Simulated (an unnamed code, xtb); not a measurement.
# Two structures of CH7LiN2Si

We compare X, a singlet given by its coordinates, with Y, a singlet given by its coordinates. Both are isolated molecules in the gas phase, relaxed with B3LYP-D3(BJ)/def2-SVP.

X (Å):

```xyz
12

C     1.4252    1.3543   -1.0360
Li   -2.1517    1.8070    0.6139
N    -0.7724    0.7484    1.0590
N    -1.5375    1.7142   -1.3043
Si   -0.2544    0.6384   -0.5418
H    -0.2758    0.2484    1.7909
H    -0.3775   -0.6773   -1.2715
H     1.5250    2.3987   -0.6947
H     2.2409    0.7788   -0.5661
H     1.5822    1.3207   -2.1279
H    -2.0932    1.2321   -2.0125
H    -1.1457    2.5350   -1.7693
```

Close contacts (Å): C1–Si5 1.89, Li2–N3 1.79, Li2–N4 2.02, Li2–Si5 2.51, N3–Si5 1.69, N4–Si5 1.84, C1–H8 1.10, C1–H9 1.10, C1–H10 1.10, N3–H6 1.02, N4–H11 1.02, N4–H12 1.02, Si5–H7 1.51.

Y (Å):

```xyz
12

C    -1.5551   -1.7471    0.9273
Li   -1.9665    0.9177   -1.9105
N    -1.7414    1.1777   -0.1892
N     0.7723   -0.1249    0.5046
Si   -0.8751   -0.2662   -0.0253
H    -1.8764    1.7594    0.6341
H    -0.9983   -0.7003   -1.5296
H    -0.9416   -2.6510    0.7704
H    -1.5736   -1.5368    2.0098
H    -2.5838   -1.9744    0.6059
H     1.3249   -0.9279    0.7870
H     1.3555    0.6391    0.1795
```

Close contacts (Å): C1–Si5 1.89, Li2–N3 1.76, Li2–Si5 2.48, N3–Si5 1.69, N4–Si5 1.74, C1–H8 1.10, C1–H9 1.10, C1–H10 1.10, Li2–H7 1.92, N3–H6 1.02, N4–H11 1.01, N4–H12 1.01, Si5–H7 1.57.

Energies in hartree; the thermal terms are from B3LYP-D3(BJ)/def2-SVP harmonic frequencies (ideal gas, rigid rotor, one conformer each, 600 K, 1 atm) and include the zero-point energy:

```
                              X           Y
E, CCSD(T)/def2-SVP  −447.775909  −447.754867
    E, MP2/def2-SVP  −447.712577  −447.691654
  E, MP2/def2-TZVPP  −448.183651  −448.169209
  zero-point energy     0.088794     0.087444
       H(600 K) − E     0.114698     0.114232
       G(600 K) − E     0.013715     0.010669
```

Question: Correct the CCSD(T) difference for the basis set by the MP2 change, then work out ΔE, ΔE₀, ΔH and ΔG for X → Y in kJ/mol (1 Eh = 2625.50 kJ/mol) and the equilibrium ratio [Y]/[X].

Answer: 1. Differences Y − X: CCSD(T) +0.021042, MP2 in the small set +0.020923, MP2 in the large set +0.014442 Eh.
2. ΔE = +0.021042 + (+0.014442 − (+0.020923)) = +0.014561 Eh = +38.23 kJ/mol.
3. ΔE₀ = ΔE + ΔZPE = +0.014561 + (−0.001350) Eh = +34.69 kJ/mol.
4. ΔH = ΔE + (−0.000466) Eh = +37.01 kJ/mol.
5. ΔG = ΔE + (−0.003046) Eh = +30.23 kJ/mol, so ΔS = (ΔH − ΔG)/T = +11.3 J/(mol K).
6. kT = 1.9001 mEh, so K = [Y]/[X] = exp(−ΔG/kT) = exp(−6.06) ≈ 0.0023.

Structure X is favoured at this temperature. An error of 4 kJ/mol in ΔG would change K by a factor of 2.2. The basis-set step is large, which makes the value less sure. Mirror images and further conformers aren't counted.

Other levels gave ΔE = +54.6 (B3LYP-D3(BJ)/def2-SVP); +51.0 (HF/def2-SVP); +54.9 (MP2/def2-SVP); +55.2 (CCSD(T)/def2-SVP) kJ/mol. The correlated steps freeze 8 core orbitals; the last core shell of Li is correlated, in a basis made for valence electrons. Programs: unnamed code.

The unnamed code was a development build.
